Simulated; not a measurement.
Species: Zn10+. Configuration: [Ar] 3d2. Calculated with a radial shooting solver on a logarithmic mesh with Libxc functionals: Dirac Kohn-Sham, SOGGA, spin-unpolarised, spherical densities, point nucleus; open shells fill j = l - 1/2 first.

Unscreened Slater integrals over Kohn-Sham orbitals (hartree). Large and small components are both included. Empty in this configuration: 3d5/2.

integral           value
F0(3d3/2,3d3/2)   1.5003
F2(3d3/2,3d3/2)  0.74882
F0(3d3/2,3p3/2)   1.4532
F2(3d3/2,3p3/2)  0.71012
G1(3d3/2,3p3/2)  0.82852
G3(3d3/2,3p3/2)  0.52942
F0(3d3/2,3p1/2)   1.4620
G1(3d3/2,3p1/2)  0.84021
F0(3d3/2,3s1/2)   1.4594
G2(3d3/2,3s1/2)  0.63996
F0(3d3/2,3d5/2)   1.4979
F2(3d3/2,3d5/2)  0.74793
G2(3d3/2,3d5/2)  0.74667
G4(3d3/2,3d5/2)  0.47683
F0(3p3/2,3p3/2)   1.4283
F2(3p3/2,3p3/2)  0.72318
F0(3p3/2,3p1/2)   1.4361
G2(3p3/2,3p1/2)  0.72598
F0(3p3/2,3s1/2)   1.4329
G1(3p3/2,3s1/2)  0.94938
F0(3p3/2,3d5/2)   1.4511
F2(3p3/2,3d5/2)  0.70992
G1(3p3/2,3d5/2)  0.82944
G3(3p3/2,3d5/2)  0.53000
F0(3p1/2,3p1/2)   1.4441
F0(3p1/2,3s1/2)   1.4406
G1(3p1/2,3s1/2)  0.95147
F0(3p1/2,3d5/2)   1.4598
G3(3p1/2,3d5/2)  0.53543
F0(3s1/2,3s1/2)   1.4394
F0(3s1/2,3d5/2)   1.4573
G2(3s1/2,3d5/2)  0.64046
F0(3d5/2,3d5/2)   1.4954
F2(3d5/2,3d5/2)  0.74705
F4(3d5/2,3d5/2)  0.47710

Run time: the run behind this took 0.07 s (wall time) on one thread (processor not recorded).
